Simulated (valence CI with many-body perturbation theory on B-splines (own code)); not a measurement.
## Rg30+: electric-dipole lines

Computed by relativistic CI+MBPT: three valence electrons over a frozen Dirac-Fock core [Xe] 4f14 5d10, a basis of 7 s, 7 p, 7 d, 7 f, 4 g, 2 h functions for each j, with the one-electron correlation potential Σ1, the two-electron term Σ2, the three-electron term Σ3, Breit, model QED; selected CI, second order for the rest, scaled by the run's own slope (own B-spline code, finite nucleus).

The last digits are not significant, and no measured levels were compared; by estimate large intervals hold to a few tenths of a per cent, small ones and those within an open d or f shell to about a per cent. Excitations out of the core, of the other parity, are not computed and may begin above about 158 eV (a cautious bound); beyond it only levels of the ground parity were kept, without lifetimes. The start configuration was taken from a lighter ion of the sequence.

Lines 51 to 100 of 582 in falling wavelength, among levels below 157.50 eV, chosen from the strongest by gf and those to the six lowest levels. Wavelengths and rates use the calculated energies. Electric multipoles are in the length gauge, E1 and E2 with the static RPA response of the core. Weak lines are less certain than strong ones. Lines between different terms over intervals too small for the method are left out, as are lines whose strength nearly cancels.

Levels are named by their leading jj configuration (3d3/2^4 stands for four electrons in 3d with j = 3/2), which in mixed levels can hold well under half, so a name can repeat and another be missing. Letters in brackets count levels of one name in rising energy.

```
λ vac (nm)                           Upper                        Lower   A (s⁻¹)  log gf  Branch %
     51.45          (5f5/2 5f7/2 6s) J=1/2              (5f5/2^3) J=3/2  4.19e+05   -4.48      30.7
     51.35              (5f7/2^2 6s) J=3/2    (5f5/2^2 5f7/2) J=5/2 [a]  1.64e+05   -4.59      10.0
     51.33             (5f7/2^2 6s) J=11/2   (5f5/2^2 5f7/2) J=11/2 [a]  7.79e+04   -4.43       9.5
     49.21     (5f5/2 5f7/2 6s) J=11/2 [b]              (5f5/2^3) J=9/2  3.16e+04   -4.86      10.9
     47.59              (5f7/2^2 6s) J=7/2              (5f5/2^3) J=5/2  6.77e+02   -6.74       0.1
     44.61              (5f7/2^2 6s) J=5/2              (5f5/2^3) J=5/2  3.72e+03   -6.18       0.5
     42.84              (5f7/2^2 6s) J=3/2              (5f5/2^3) J=5/2  5.46e+04   -5.22       3.4
     41.46              (5f7/2^2 6s) J=5/2              (5f5/2^3) J=3/2  2.62e+03   -6.39       0.4
     41.29              (5f7/2^2 6s) J=9/2              (5f5/2^3) J=9/2  1.33e+04   -5.47       5.3
     39.93              (5f7/2^2 6s) J=3/2              (5f5/2^3) J=3/2  1.89e+04   -5.74       1.2
     39.52             (5f7/2^2 6s) J=11/2              (5f5/2^3) J=9/2  1.51e+03   -6.37       0.2
     32.05  (5f5/2 5f7/2 6p1/2) J=11/2 [a]          (5f7/2^2 6s) J=11/2  5.52e+07   -1.99       0.3
     31.99           (5f5/2^2 6p1/2) J=9/2   (5f5/2 5f7/2 6s) J=9/2 [b]  6.08e+07   -2.03       0.4
     30.93           (5f5/2^2 6p1/2) J=9/2   (5f5/2 5f7/2 6s) J=9/2 [a]  6.06e+07   -2.06       0.4
     30.16           (5f5/2^2 6p1/2) J=7/2   (5f5/2 5f7/2 6s) J=9/2 [b]  8.93e+07   -2.01       0.5
     29.52           (5f5/2^2 6p1/2) J=1/2       (5f5/2 5f7/2 6s) J=1/2  3.04e+08   -2.10       1.8
     29.32          (5f5/2 6s 6p1/2) J=7/2    (5f5/2 5f7/2^2) J=5/2 [c]  3.46e+08   -1.45       4.3
     29.20           (5f5/2^2 6p1/2) J=3/2   (5f5/2 5f7/2 6s) J=5/2 [a]  1.67e+08   -2.07       0.9
     29.07           (5f5/2 6p1/2^2) J=5/2       (5f7/2 6s 6p1/2) J=5/2  1.01e+08   -2.11       0.2
     28.93      (5f5/2 6s 6p1/2) J=5/2 [a]       (5f5/2 6s^2) J=5/2 [b]  2.50e+08   -1.73      37.1
     28.78          (5f5/2 6s 6p1/2) J=3/2    (5f5/2 5f7/2^2) J=5/2 [c]  3.47e+08   -1.76       4.3
     28.74  (5f5/2 5f7/2 6p1/2) J=11/2 [b]          (5f7/2^2 6s) J=11/2  5.65e+07   -2.08       0.3
     28.68      (5f5/2 6s 6p1/2) J=5/2 [b]    (5f5/2 5f7/2^2) J=5/2 [c]  3.80e+08   -1.55       4.4
     28.48      (5f7/2 6s 6p1/2) J=7/2 [a]           (5f7/2 6s^2) J=7/2  3.42e+08   -1.48      54.5
     28.34      (5f5/2 5f7/2 6p1/2) J=13/2          (5f7/2^2 6s) J=13/2  1.15e+08   -1.71       0.7
     27.59   (5f5/2 5f7/2 6p1/2) J=9/2 [a]  (5f5/2 5f7/2 6s) J=11/2 [b]  1.99e+08   -1.64       1.1
     27.55   (5f5/2 5f7/2 6p1/2) J=5/2 [a]   (5f5/2 5f7/2 6s) J=3/2 [b]  3.62e+08   -1.61       2.1
     27.13      (5f5/2 6s 6p1/2) J=5/2 [a]       (5f5/2 6s^2) J=5/2 [a]  3.32e+08   -1.66      49.3
     27.02  (5f5/2 5f7/2 6p1/2) J=11/2 [a]      (5f5/2 5f7/2 6s) J=13/2  1.84e+08   -1.62       1.1
     26.99   (5f5/2 5f7/2 6p1/2) J=7/2 [a]   (5f5/2 5f7/2 6s) J=5/2 [b]  5.42e+08   -1.32       3.2
     26.97          (5f5/2 6s 6p1/2) J=7/2       (5f5/2 6s^2) J=5/2 [b]  3.08e+09   -0.57      38.1
     26.84   (5f5/2 5f7/2 6p1/2) J=3/2 [a]       (5f5/2 5f7/2 6s) J=1/2  1.00e+09   -1.36       5.8
     26.69   (5f5/2 5f7/2 6p1/2) J=5/2 [a]   (5f5/2 5f7/2 6s) J=3/2 [a]  4.11e+08   -1.58       2.4
     26.58          (5f7/2 6s 6p1/2) J=9/2           (5f7/2 6s^2) J=7/2  5.42e+09   -0.24      66.2
     26.51          (5f5/2 6s 6p1/2) J=3/2       (5f5/2 6s^2) J=5/2 [b]  3.12e+09   -0.88      38.5
     26.42      (5f5/2 6s 6p1/2) J=5/2 [b]       (5f5/2 6s^2) J=5/2 [b]  3.31e+09   -0.68      38.1
     26.28       (5f5/2 5f7/2 6p1/2) J=1/2       (5f5/2 5f7/2 6s) J=1/2  1.93e+09   -1.40      11.3
     26.26          (5f7/2 6s 6p1/2) J=5/2           (5f7/2 6s^2) J=7/2  5.65e+09   -0.46      65.3
     26.24   (5f5/2 5f7/2 6p1/2) J=9/2 [a]   (5f5/2 5f7/2 6s) J=7/2 [b]  2.00e+09   -0.68      11.5
     26.19      (5f7/2 6s 6p1/2) J=7/2 [b]           (5f7/2 6s^2) J=7/2  6.08e+09   -0.30      64.7
     26.06           (5f5/2^2 6p1/2) J=9/2           (5f5/2^2 6s) J=9/2  6.42e+09   -0.18      39.2
     26.02              (6s 6p1/2^2) J=1/2           (6s^2 6p1/2) J=1/2  7.81e+09   -0.80      49.5
     25.94           (5f7/2^2 6p1/2) J=1/2           (5f7/2^2 6s) J=1/2  9.24e+09   -0.73      96.0
     25.94  (5f5/2 5f7/2 6p1/2) J=11/2 [a]   (5f5/2 5f7/2 6s) J=9/2 [b]  3.01e+09   -0.44      17.5
     25.92   (5f5/2 5f7/2 6p1/2) J=7/2 [b]   (5f5/2 5f7/2 6s) J=5/2 [b]  2.95e+08   -1.62       1.6
     25.69   (5f5/2 5f7/2 6p1/2) J=7/2 [a]   (5f5/2 5f7/2 6s) J=5/2 [a]  4.18e+09   -0.48      24.4
     25.67   (5f5/2 5f7/2 6p1/2) J=5/2 [a]   (5f5/2 5f7/2 6s) J=7/2 [b]  3.64e+09   -0.67      21.0
     25.67           (5f5/2^2 6p1/2) J=5/2           (5f5/2^2 6s) J=5/2  7.27e+09   -0.37      43.0
     25.65      (5f7/2 6s 6p1/2) J=7/2 [a]              (5f7/2^3) J=7/2  1.65e+08   -1.89      26.3
     25.64       (5f5/2 5f7/2 6p1/2) J=1/2   (5f5/2 5f7/2 6s) J=3/2 [b]  9.33e+09   -0.74      54.8
```

Problem. How does gf follow from A for the line at 30.93 nm?

Solution. gf = 1.4992 × (2J+1)_upper × A / σ², with σ = 323277 cm⁻¹ and 2J+1 = 10: gf = 0.00870.

The run behind this took 2.2 min on one thread of Intel Xeon at 2.3 GHz. The host was shared, so the time is rough.
